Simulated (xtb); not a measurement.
C₄H₉Te, charge +1, singlet, geometry from GFN2-xTB (a state made from the parent by changing its charge), atoms displaced at random by about 0.1 Å a coordinate. Base run: GFN2-xTB run with xtb.

Here is a job for xtb.
```
$ xtb mol.xyz --gfn 2 --chrg 1 --opt --json

# file mol.xyz
14

C     -1.30683837     1.09629860    -1.60613054
C     -0.69627635    -0.11866617    -1.09466199
C      0.57561379    -0.64805008    -1.62356803
C     -1.80411409    -1.23336046    -0.85235084
Te     0.39979101     0.16679977     0.88632936
H     -1.97139960     1.47169523    -1.13242815
H     -1.67831328     0.87774857    -2.71450268
H     -0.50792203     1.92874304    -1.68794848
H      1.27726994    -0.52911614    -0.71322018
H      0.65437109    -1.72099718    -1.79027686
H      0.93881768     0.10079489    -2.16224037
H     -2.65997053    -0.97509976    -0.57088024
H     -1.33005082    -1.95679754    -0.44095623
H     -2.25206937    -1.38950174    -1.89376546
```

Each row names what was changed in the base input (with any setting that the change needs).

| change | ΔE vs base (mEh) | optimiser steps |
|---|---|---|
| base | 0.000 | 13 |
| opt level = tight | -0.001 | 14 |
| engine = inertial | 0.041 | - |
| opt level = sloppy | 0.067 | 7 |
| opt level = lax | 0.024 | 9 |
| opt level = extreme | -0.001 | 19 |
| opt level = vtight | -0.001 | 16 |
| alpb = acetone | -81.528 | 13 |
| opt level = crude | 0.151 | 6 |
| alpb = acetonitrile | -81.418 | 13 |
